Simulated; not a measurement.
All-electron atom: Cs XI in [Ar] 3d10 4s1 4p6 4d9 5s1 (not the ground configuration). Calculated with a radial shooting solver on a logarithmic mesh with Libxc functionals: Dirac Kohn-Sham, revPBE, spin-unpolarised, spherical densities, point nucleus; open shells fill j = l - 1/2 first.

Spin-orbit splittings of the eigenvalues, e(l+1/2) - e(l-1/2), with zeta = 2 splitting/(2l+1) and mean radii in bohr:

2p: occ. 6; splitting (eV) 352.4; zeta (eV) 234.9; <r> j=l-1/2 0.09401; <r> j=l+1/2 0.09990
3p: occ. 6; splitting (eV) 67.74; zeta (eV) 45.16; <r> j=l-1/2 0.2882; <r> j=l+1/2 0.2999
3d: occ. 10; splitting (eV) 14.40; zeta (eV) 5.761; <r> j=l-1/2 0.2707; <r> j=l+1/2 0.2744
4p: occ. 6; splitting (eV) 14.61; zeta (eV) 9.742; <r> j=l-1/2 0.7026; <r> j=l+1/2 0.7269
4d: occ. 9; splitting (eV) 2.602; zeta (eV) 1.041; <r> j=l-1/2 0.7800; <r> j=l+1/2 0.7879
4f: occ. 0; splitting (eV) 0.3277; zeta (eV) 0.09362; <r> j=l-1/2 0.9237; <r> j=l+1/2 0.9270
5p: occ. 0; splitting (eV) 3.671; zeta (eV) 2.448; <r> j=l-1/2 1.507; <r> j=l+1/2 1.547
5d: occ. 0; splitting (eV) 0.6447; zeta (eV) 0.2579; <r> j=l-1/2 1.754; <r> j=l+1/2 1.766

The calculation behind this needed 0.12 s of wall time on one thread (processor not recorded).
